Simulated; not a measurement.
Es2+, configuration [Rn] 5f10.75 6d0.25 (fractional occupations, a model configuration).

All-electron calculation, scalar-relativistic Kohn-Sham, Wu-Cohen GGA, spin-polarised, spherical densities, finite nucleus; open shells are filled with parallel spins first (spin-orbit coupling, left out, can overturn this in heavy ions); Fermi nuclear charge, rms radius 5.85 fm (estimated from 0.836 A^(1/3) + 0.57 fm). Program: a radial shooting solver on a logarithmic mesh with Libxc functionals.

Energy parts (Ry):
total: -67583.7444
kinetic: 82121.5750
electron-nucleus: -173420.6420
Hartree: 24790.8631
exchange-correlation: -1075.5405

Orbitals (lengths in bohr, moments of r in powers of bohr; r(max) is where P^2 peaks):
orbital,occ.,eigenvalue (Ry),r(max)
1s down,1,-10215.76,0.007067
1s up,1,-10215.76,0.007067
2s up,1,-1966.918,0.04298
2s down,1,-1966.916,0.04298
2p up,3,-1589.007,0.03756
2p down,3,-1589.005,0.03756
3s up,1,-508.8681,0.1223
3s down,1,-508.8358,0.1223
3p up,3,-405.7011,0.1269
3p down,3,-405.6670,0.1269
3d up,5,-325.9472,0.1042
3d down,5,-325.9199,0.1042
4s up,1,-135.8000,0.2713
4s down,1,-135.7787,0.2713
4p up,3,-102.1937,0.2936
4p down,3,-102.1757,0.2936
4d up,5,-71.82452,0.2961
4d down,5,-71.80444,0.2961
4f up,7,-40.91712,0.2535
4f down,7,-40.88594,0.2536
5s up,1,-31.95863,0.5532
5s down,1,-31.86052,0.5529
5p up,3,-21.22076,0.6189
5p down,3,-21.09631,0.6183
5d up,5,-10.88805,0.6909
5d down,5,-10.74462,0.6900
6s up,1,-5.46124,1.161
6s down,1,-5.33507,1.163
6p up,3,-2.97277,1.413
6p down,3,-2.87783,1.419
5f up,7,-1.54097,0.8460
5f down,3.75,-1.40314,0.8458
7s up,0,-1.16847,2.870
7s down,0,-1.13035,2.913
6d up,0.25,-1.00890,2.083
6d down,0,-0.95820,2.113
7p up,0,-0.75687,3.889

The highest occupied level is 6d up at -13.727 eV. The configuration is held as typed, so some empty levels lie below it. Summed over all electrons, <r^2> = 54.20 bohr^2, which gives a Langevin (diamagnetic) susceptibility term of -42.9 x 10^-6 cm^3/mol. Spin moment in Bohr magnetons: 3.5.

The run behind this needed 0.49 s of wall time on one thread (processor not recorded).
